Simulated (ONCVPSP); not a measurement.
# Nd: ONCV pseudisation with PBE, fully relativistic reference atom.

Input for ONCVPSP 4.0.1:

```
# ATOM AND REFERENCE CONFIGURATION
# atsym  z   nc   nv     iexc    psfile
  Nd 60.00    8    5        4      upf
#
#   n    l    f
    1    0    2.00
    2    0    2.00
    2    1    6.00
    3    0    2.00
    3    1    6.00
    3    2   10.00
    4    0    2.00
    4    1    6.00
    4    2   10.00
    4    3    4.00
    5    0    2.00
    5    1    6.00
    6    0    2.00
#
# PSEUDOPOTENTIAL AND OPTIMIZATION
# lmax
    3
#
#   l,   rc,      ep,       ncon, nbas, qcut
    0    2.75    0.00    3    7    5.60
    1    1.85    0.00    3    6    4.50
    2    1.05    0.00    4    8   15.20
    3    1.80    0.00    4    8   11.20
#
# LOCAL POTENTIAL
# lloc, lpopt,  rc(5),   dvloc0
    4    2    0.95    0.00
#
# VANDERBILT-KLEINMAN-BYLANDER PROJECTORs
# l, nproj, debl
    0    2    3.40
    1    2    0.50
    2    3    2.90
    3    2    0.80
#
# MODEL CORE CHARGE
# icmod, fcfact, rcfact
    3    2.00    1.70
#
# LOG DERIVATIVE ANALYSIS
# epsh1, epsh2, depsh
   -6.00    5.00    0.04
#
# OUTPUT GRID
# rlmax, drl
    6.00    0.01
#
# TEST CONFIGURATIONS
# ncnf
    4
# nvcnf
#   n    l    f
    5
    4    2   10.00
    4    3    4.00
    5    0    2.00
    5    1    6.00
    6    0    1.00
#
    5
    4    2   10.00
    4    3    4.00
    5    0    2.00
    5    1    6.00
    6    0    0.00
#
    5
    4    2   10.00
    4    3    3.00
    5    0    2.00
    5    1    6.00
    6    0    0.00
#
    6
    4    2   10.00
    4    3    4.00
    5    0    2.00
    5    1    6.00
    6    0    0.00
    6    1    2.00
#
```

Command:

```bash
oncvpspr.x < Nd.dat > Nd.out
```

Resulting log (shortened: citation, most of the input echo, consistency checks and plot data are left out):

```
[... start of the log left out ...]
    Energy error per electron        Cutoff
         Ha          eV             Ha
         0.01000     0.27211       59.37
         0.00100     0.02721       76.46
         0.00010     0.00272       90.67
         0.00001     0.00027      101.73

Calculating optimized projector #   3

 for l=   2

    Fraction of norm inside rc  0.058617
    Optimizing pswf for qcut=  15.21 a_B^-1,  ecut= 115.62 Ha
    Residual kinetic energy error=  7.31D-07 Ha

    Energy error per electron        Cutoff
         Ha          eV             Ha
         0.01000     0.27211       62.46
         0.00100     0.02721       79.38
         0.00010     0.00272       93.97
         0.00001     0.00027      105.54

   Wellstate for l =  3  n =  5 kap= -4
     eigenvalue =   0.7421
     asymptotic potential =   1.2421
     half-point radius =  4.1246

Calculating optimized projector #   1

 for l=   3

    Fraction of norm inside rc  0.861875
    Optimizing pswf for qcut=  11.19 a_B^-1,  ecut=  62.65 Ha
    Residual kinetic energy error=  5.51D-05 Ha
 ERROR pspot:  first pseudo wave function has node,          program will stop
 ERROR pspot: try changing psp parameters for this l
```

The run stopped because the optimised pseudo-wave of the first projector has a node, so the radial equation cannot be inverted for a potential.

The run took about 3.9 s on one core of a shared server CPU.
